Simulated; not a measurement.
`B[SiH](F)CC` → `CB[SiH](C)F`  (isomerisation)

Isolated molecules relaxed with PBE0-D4/def2-TZVP; ΔE leaves out vibrations. CBS: MP2 limit from def2 TZ/QZ plus the TZ coupled-cluster correction, frozen cores. One conformer a species, not always the lowest.

```tsv
species	MP2/CBS(def2) energy (Eh)
`B[SiH](F)CC`	-494.53587
`CB[SiH](C)F`	-494.55974
```

Work out ΔE.

ΔE = (-494.55974) − (-494.53587) = -0.02387 Eh = -0.65 eV. CCSD(T)/CBS gives -0.63 eV.

Largest T1 diagnostic among the species: 0.011.

In def2-TZVPP, CCSD(T) changes the Hartree–Fock value by −0.05 eV (the triples alone add −0.01 eV) and MP2 changes it by −0.06 eV.

Wall times of runs on species here: CCSD(T)/def2-TZVPP single point (2 runs), 3.1 to 3.5 min each. They ran on 4 threads of Arm Neoverse V1 or Arm Neoverse V2. Shared hosts; development build.
